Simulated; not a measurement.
Species: Th65+. Configuration: [Ar] 3d7. Calculated with a radial shooting solver on a logarithmic mesh with Libxc functionals: Dirac Kohn-Sham, relativistic LDA (MacDonald-Vosko exchange, VWN5 correlation), spin-unpolarised, spherical densities, finite nucleus; open shells fill j = l - 1/2 first; Fermi nuclear charge, rms radius 5.7848 fm.

Unscreened Slater integrals over Kohn-Sham orbitals (cm^-1). Large and small components are both included.

| integral | value |
|---|---|
| F0(3d5/2,3d5/2) | 1450200 |
| F2(3d5/2,3d5/2) | 749860 |
| F4(3d5/2,3d5/2) | 485110 |
| F0(3d5/2,3d3/2) | 1475200 |
| F2(3d5/2,3d3/2) | 757120 |
| G2(3d5/2,3d3/2) | 734690 |
| G4(3d5/2,3d3/2) | 474950 |
| F0(3d5/2,3p3/2) | 1341600 |
| F2(3d5/2,3p3/2) | 638860 |
| G1(3d5/2,3p3/2) | 663920 |
| G3(3d5/2,3p3/2) | 448120 |
| F0(3d5/2,3p1/2) | 1425000 |
| G3(3d5/2,3p1/2) | 510020 |
| F0(3d3/2,3d3/2) | 1502100 |
| F2(3d3/2,3d3/2) | 766680 |
| F0(3d3/2,3p3/2) | 1361200 |
| F2(3d3/2,3p3/2) | 635280 |
| G1(3d3/2,3p3/2) | 644310 |
| G3(3d3/2,3p3/2) | 434610 |
| F0(3d3/2,3p1/2) | 1449000 |
| G1(3d3/2,3p1/2) | 788450 |
| F0(3p3/2,3p3/2) | 1279900 |
| F2(3p3/2,3p3/2) | 633650 |
| F0(3p3/2,3p1/2) | 1346700 |
| G2(3p3/2,3p1/2) | 627350 |
| F0(3p1/2,3p1/2) | 1430800 |

Timing: the calculation behind this took 0.07 s on one thread (processor not recorded).
